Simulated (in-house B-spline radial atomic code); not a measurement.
Ionising U XXI (U20+) with different functionals

Computed with a radial B-spline atomic code at the basis-set limit: four-component Dirac-Coulomb Hamiltonian, Fermi nucleus of rms radius 5.8571 fm, spin-restricted, spherical fractional occupations for the functionals. The ionisation energy is the difference of two self-consistent energies, [Xe] 4f14 5d4 → [Xe] 4f14 5d3, without Breit or QED terms; ε is the level of the shell that loses the electron (mean over j). The electron is taken from both j subshells in proportion to 2j + 1, so the result is a j average, not the step between ground levels.

| method | rung | ΔSCF (eV) | -ε(5d) (eV) |
| --- | --- | --- | --- |
| LDA VWN5 | LDA | 492.73 | 478.38 |
| RPBE | GGA | 492.28 | 477.97 |
| PBEsol | GGA | 492.39 | 478.06 |
| OLYP | GGA | 493.54 | 479.21 |

Task: How do they compare with the NIST value?

Result: NIST lists 497 eV ± 4 (tabulated theory, ground level to ground level). Errors run from -4.72 to -3.46 eV; all lie within about twice that uncertainty, so the table can't rank the methods.

Cost: 4 timed runs behind this needed 2.3 to 3 s of wall time each, on one thread (processor not recorded).
